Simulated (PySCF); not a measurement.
Simulated C 1s region for `CC[C@H](C)B(O)O`, binding energy against the vacuum level.

Every computed line was given a Gaussian of 0.6 eV full width at half maximum and an area set by the number of equivalent atoms; the highest printed point is 100. Theory: PySCF, delta-SCF UKS SCAN, pcX-2 on the ionised atom, pcseg-1 elsewhere, spin-free X2C.

```tsv
binding energy (eV)	intensity
289.1	0
289.2	0
289.3	1
289.4	3
289.5	7
289.6	14
289.7	24
289.8	36
289.9	50
290.0	65
290.1	81
290.2	94
290.3	100
290.4	96
290.5	81
290.6	60
290.7	39
290.8	22
290.9	11
291.0	4
291.1	2
291.2	0
291.3	0
```

Q: Count the maxima, the lines and the sites behind this envelope.

A: The curve has 1 maximum (at 290.3 eV). Under it lie 4 lines from 4 inequivalent carbon sites. At this width some lines have no maximum of their own.

Q: Decompose the envelope and assign each component. Numbering: `[CH3:1][CH2:2][C@H:3]([CH3:4])[B:5]([OH:6])[OH:7]`.

A: 
```
position (eV)  relative area  line  atoms                environment
       289.94              1  C 1s     C3  sp3 carbon bound to boron
       290.28              1  C 1s     C2           chain CH2 carbon
       290.39              1  C 1s     C4              methyl carbon
       290.41              1  C 1s     C1              methyl carbon
```

Q: What are the centre and the root-mean-square width of the whole band?

A: The area-weighted mean of the lines is 290.25 eV. Their own spread about it is 0.19 eV (rms) and each Gaussian has σ = 0.6/2.355 = 0.25 eV; the variances add, which gives 0.32 eV.

Lowest listed C 1s: C3, bonded to 2 C, H and B. Highest, 0.47 eV above it: C1, bonded to C and 3 H. The values 290.39 and 290.41 eV lie too close for their order to be trusted.

The curve has no shake-up lines and no vibrational structure. Geometry: PBE0-D3(BJ)/def2-SVP, one conformer, isolated molecule.

Time: 2.3 min; peak memory 0.76 GiB. Hardware: an Arm Neoverse N1 with one thread, no GPU, shared host with 64 logical CPUs at a one-minute load of 58.

Conformer computed: `[CH3:1][CH2:2][C@H:3]([CH3:4])[B:5]([OH:6])[OH:7]`: C1–C2–C3–C4 -178°, C2–C3–B5–O6 -129°, H–O6–B5–C3 2°, H–O7–B5–C3 179°.
